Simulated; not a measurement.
`C[Si](F)([SiH3])S` + `[SH][GeH2][Cl]` → `C[S][GeH2][Cl]` + `F[SiH]([SiH3])S`  (substitution at a C–Si bond)

Isolated molecules relaxed with PBE0-D4/def2-TZVP; ΔE leaves out vibrations. CCSD(T)/CBS is the MP2 limit (def2-TZVPP, def2-QZVPP) plus CCSD(T) − MP2 in def2-TZVPP, frozen cores. DFT in def2-TZVPP. For Ge outer-core shells are correlated without core-valence functions, which leaves a few kJ/mol of doubt a bond. Scalar relativity is left out up to krypton. One conformer a species, not always the lowest.

```csv
level,ΔE (eV)
ωB97X-V,0.63
PBE0,0.64
```

Problem. What does CCSD(T)/CBS give? (Best estimate.)

Solution. Computed: +0.63 eV. The listed levels differ from it by 0.00, 0.01 eV.

Largest T1 diagnostic among the species: 0.013.

In def2-TZVPP, CCSD(T) changes the Hartree–Fock value by +0.04 eV (the triples alone add −0.01 eV) and MP2 changes it by +0.04 eV.

CCSD(T)/CBS has its own doubt, a few kJ/mol and more with outer-core shells, so smaller differences from it don't rank the levels.

Wall-clock times of runs on species here: PBE0-D4/def2-TZVP vibrational analysis (3 runs), 61 s to 2.1 min each. They ran on 2 to 4 threads of Intel Xeon at 2.8 GHz (where recorded). Some shared hosts; development build.
